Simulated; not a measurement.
Species: ZrH, charge 0, multiplicity 2. The spin state was set by rule; other spins were not relaxed. SMILES: [ZrH]
Geometry: optimised at B3LYP-D3(BJ)/def2-TZVP.

Wanted: vertical ionisation energy (to the triplet state of charge +1; each state is the SCF solution reached for its spin; the UHF <S^2> is 1.49 for the doublet (pure: 0.75); for the doublet the Hartree-Fock reference is unstable and T1 is 0.121), in eV. Open shells are spin-unrestricted. Spin-orbit coupling is left out. Past Kr the def2 sets carry scalar-relativistic core potentials. 

```json
[
 {"level": "SVWN5/def2-TZVPD", "program": "unnamed code", "vertical ionisation energy (eV)": "6.76"},
 {"level": "r2SCAN/def2-TZVPD", "program": "unnamed code", "vertical ionisation energy (eV)": "6.55"},
 {"level": "wB97M-V/def2-TZVPD", "program": "unnamed code", "vertical ionisation energy (eV)": "6.39"},
 {"level": "wB97X-V/def2-TZVPD", "program": "unnamed code", "vertical ionisation energy (eV)": "[?]"}
]
```

Complete the blanks.


- wB97X-V/def2-TZVPD, vertical ionisation energy (eV): 6.27
